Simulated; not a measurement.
CH4NS, SMILES `C[N+]S` (charge 1, multiplicity 3).

Z-matrix (Å, degrees):
```
N
C 1 1.4165
H 2 1.0903 1 108.96
H 2 1.0973 3 111.49 1 121.83
H 2 1.1020 3 109.32 4 119.78
S 1 1.5948 2 140.82 3 -178.97
H 6 1.3661 1 96.94 2 -105.97
```
Charge +1, spin multiplicity 3.

Q: Give the CASSCF energy and the corrected energy for frozen-core SC-NEVPT2@CASSCF(2e,2o)/cc-pVTZ // B3LYP-D3(BJ)/def2-TZVP.

A: 
```json
{
  "CASSCF energy": "-491.8610 Ha",
  "corrected_energy": "-492.3699 Ha"
}
```
